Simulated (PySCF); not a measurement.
ClO, charge +1, triplet, at a GFN2-xTB geometry (a state made from the parent by changing its charge; the spin is typed, not shown lowest); MP2/6-31G** (PySCF).

Input for PySCF:
```python
from pyscf import gto, scf, mp

mol = gto.M(
    atom='''
Cl   -0.00000000   -0.00000000   -0.46314092
O     0.00000000    0.00000000    0.98417445
''',
    basis='6-31g**',
    charge=1,
    spin=2,
    verbose=4,
)

mf = scf.UHF(mol)
mf.kernel()

pt = mp.MP2(mf, frozen=6)
pt.kernel()
print('E(MP2) = %.10f' % pt.e_tot)
```

The log (banner, timings and long lists left out):

```
PySCF version 2.14.0

[INPUT] verbose = 4
[INPUT] num. atoms = 2
[INPUT] num. electrons = 24
[INPUT] charge = 1
[INPUT] spin (= nelec alpha-beta = 2S) = 2
[INPUT] symmetry False subgroup None
[INPUT] Mole.unit = angstrom
[INPUT] Symbol           X                Y                Z      unit          X                Y                Z       unit  Magmom
[INPUT]  1 Cl     0.000000000000   0.000000000000  -0.463140920000 AA    0.000000000000   0.000000000000  -0.875209495879 Bohr   0.0
[INPUT]  2 O      0.000000000000   0.000000000000   0.984174450000 AA    0.000000000000   0.000000000000   1.859820169294 Bohr   0.0

nuclear repulsion = 49.7252376205471
number of shells = 14
number of NR pGTOs = 78
number of NR cGTOs = 32
basis = 6-31g**
ecp = {}

******** <class 'pyscf.scf.uhf.UHF'> ********
method = UHF
initial guess = minao
damping factor = 0
level_shift factor = 0
DIIS = <class 'pyscf.scf.diis.CDIIS'>
diis_start_cycle = 1
diis_space = 8
diis_damp = 0
SCF conv_tol = 1e-09
SCF conv_tol_grad = None
SCF max_cycles = 50
direct_scf = True
direct_scf_tol = 1e-13
number electrons alpha = 13  beta = 11
Set gradient conv threshold to 3.16228e-05
init E= -534.568011433132

cycle= 1 E= -533.735104135383  delta_E= 0.833  |g|= 0.402  |ddm|= 1.42
cycle= 2 E= -533.826335244084  delta_E= -0.0912  |g|= 0.142  |ddm|= 0.565
cycle= 3 E= -533.835914081114  delta_E= -0.00958  |g|= 0.0624  |ddm|= 0.152
cycle= 4 E= -533.839373455489  delta_E= -0.00346  |g|= 0.0469  |ddm|= 0.0698
cycle= 5 E= -533.841813422177  delta_E= -0.00244  |g|= 0.0203  |ddm|= 0.0678
cycle= 6 E= -533.843001991706  delta_E= -0.00119  |g|= 0.0109  |ddm|= 0.0626
cycle= 7 E= -533.843355236896  delta_E= -0.000353  |g|= 0.00162  |ddm|= 0.0508
cycle= 8 E= -533.843362210899  delta_E= -6.97e-06  |g|= 0.000385  |ddm|= 0.00695
cycle= 9 E= -533.843362490182  delta_E= -2.79e-07  |g|= 0.000165  |ddm|= 0.00106
cycle= 10 E= -533.843362553539  delta_E= -6.34e-08  |g|= 6.5e-05  |ddm|= 0.000515
cycle= 11 E= -533.843362563532  delta_E= -9.99e-09  |g|= 1.4e-05  |ddm|= 0.000248
cycle= 12 E= -533.843362563847  delta_E= -3.15e-10  |g|= 3.26e-06  |ddm|= 3.93e-05
Extra cycle  E= -533.843362563858  delta_E= -1.14e-11  |g|= 1.61e-06  |ddm|= 3.92e-06
converged SCF energy = -533.843362563858  <S^2> = 2.0378683  2S+1 = 3.0251402

******** <class 'pyscf.mp.ump2.UMP2'> ********
nocc = (np.int64(7), np.int64(5)), nmo = (26, 26)
frozen orbitals 6
E(UMP2) = -534.11955268371  E_corr = -0.27619011985143
E(SCS-UMP2) = -534.10365416625  E_corr = -0.260291602391642
E_corr(same-spin) = -0.0820806247270089
E_corr(oppo-spin) = -0.194109495124421
E(MP2) = -534.1195526837
```
